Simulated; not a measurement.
Input:

Input:
```yaml
crystal:
  periodic: [false, false, false]
  atoms:
    - {symbol: B, position_ang: [-0.00000000, -0.00000000, -0.19866434]}
    - {symbol: H, position_ang: [0.00000000, 0.00000000, 0.99332168]}
basis:
  gaussian:
    orbitals: def2-TZVP
hamiltonian:
  xc: {name: PBE}
magnetization: {spin_polarized: true, initial_magnetization: 2}
relax: {f_tol: 0.003, max_steps: 100}
```

Question: Predict the final energy.

Answer: -25.20440 Eh (PBE/def2-TZVP) for BH relaxed in the triplet state that the input sets. This is an excited state; the ground state of BH is a singlet. The basis has 37 functions.
